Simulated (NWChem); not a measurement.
```
         SMILES         formula  geometry optimised at
-  ------------  --------------  ---------------------
A  [CH3][Cd][F]          CH3CdF          PBE0/def2-SVP
B    [BeH][CH3]           CH4Be    PBE-D3(BJ)/def2-SVP
C       CO[Te]F         CH3FOTe          PBE0/def2-SVP
D    [NH2][GeH]  GeNH3, singlet          PBE0/def2-SVP
```

Task: Rank by lowest singlet excitation energy, lowest first, as NWChem gives it at LRC-wPBEh/def2-SVP, full TDDFT; def2 core potentials past Kr. Flexible species stand in one conformer each, which need not be the lowest.

Result: C (2.65 eV), D (3.66 eV), B (6.55 eV), A (6.88 eV)
